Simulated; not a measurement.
## Ligand exchange: AlH(CH3)(SH) + B(CH3)2(SH) → Al(CH3)(SH)2 + BH(CH3)2

Species: AlH(CH3)(SH), singlet; B(CH3)2(SH), singlet; Al(CH3)(SH)2, singlet; BH(CH3)2, singlet. The partners trade H for SH: Al–H and B–SH bonds give way to Al–SH and B–H.

Shapes, held fixed at every level: PBE0-D4/def2-TZVP. Flexible molecules stand in one conformer, not always the lowest. Programs: an electronic-structure code. Electronic energies: no zero-point or thermal term.

| level | kind | ΔE (kJ/mol) | less CCSD(T)/CBS estimate |
| --- | --- | --- | --- |
| HF/def2-TZVPP | Hartree–Fock | -31.3 | -7.9 |
| PBE-D4/def2-TZVPP | GGA | -16.2 | +7.2 |
| B3LYP-D4/def2-TZVPP | global hybrid | -21.5 | +1.9 |
| PBE0-D4/def2-TZVPP | global hybrid | -20.0 | +3.4 |
| B2PLYP/def2-TZVPP | double hybrid | -22.6 | +0.8 |
| MP2/def2-TZVPP | perturbation theory | -21.5 | +1.9 |
| CCSD(T)/def2-TZVPP | coupled cluster or CI | -20.5 | +2.9 |
| CCSD(T)/CBS estimate | coupled cluster or CI | -23.4 | 0.0 |

The highest level, CCSD(T)/CBS estimate, gives ΔE = -23.4 kJ/mol; the levels span -31.3 to -16.2. The column of differences is taken from that level and isn't an error. No measured value is set beside it here. The CBS estimate extrapolates MP2 from def2-TZVPP and def2-QZVPP and adds CCSD(T) − MP2 in the triple-zeta set, cores frozen.

Cost: 23 of the runs behind this (inputs of 8 to 11 atoms) took 2.5 s to 2.7 min of wall time each (median 5.5 s), on 2 threads of AMD EPYC 7R13 (where recorded), plus one NVIDIA H100 GPU for one of the runs. Some hosts and some GPUs were shared with other jobs. The program was a development build.
